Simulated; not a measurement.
C3H9Y⁺, that is YMe3 with one electron fewer. Total charge 1; doublet. Geometry PBE-D4/def2-SVP, that of the neutral singlet; atoms count from 1.

Cartesian coordinates in Å:
```
Y -0.789 0.509 0.232
C 0.012 0.993 -1.906
H -0.348 0.268 -2.673
H 1.126 0.926 -1.901
H -0.237 2.014 -2.281
C 0.996 0.897 1.685
H 1.585 -0.044 1.797
H 0.705 1.208 2.716
H 1.700 1.670 1.298
C -1.154 -1.796 0.264
H -0.832 -2.262 1.223
H -0.551 -2.276 -0.543
H -2.212 -2.108 0.089
```

In the def2 sets Y takes a core potential; there is no spin–orbit coupling.

**Question.** Estimate the Mulliken populations from the PBE0/def2-TZVP orbitals of the program.

**Answer.** 
| atom | charge (e) | spin (α − β) | d electrons |
| --- | --- | --- | --- |
| Y1 | 1.27 | 0.12 | 1.02 |
| C2 | -0.69 | 0.24 | – |
| H3 | 0.19 | 0.00 | – |
| H4 | 0.19 | 0.00 | – |
| H5 | 0.19 | 0.00 | – |
| C6 | -0.65 | 0.40 | – |
| H7 | 0.21 | 0.00 | – |
| H8 | 0.20 | 0.00 | – |
| H9 | 0.21 | 0.00 | – |
| C10 | -0.69 | 0.24 | – |
| H11 | 0.19 | 0.00 | – |
| H12 | 0.19 | 0.00 | – |
| H13 | 0.19 | 0.00 | – |
Mulliken values and Mayer orders depend strongly on the basis.

**Question.** Where does the spin sit?

**Answer.** Summed by element: Y 0.12, C 0.87, H 0.00, of 1 unpaired in all. Largest on single atoms: C6 0.40, C10 0.24, C2 0.24.

**Question.** And the Mayer bond orders between bonded heavy atoms (over 0.3)?

**Answer.** Y1–C2 0.84 (2.33 Å); Y1–C6 0.71 (2.33 Å); Y1–C10 0.84 (2.33 Å).
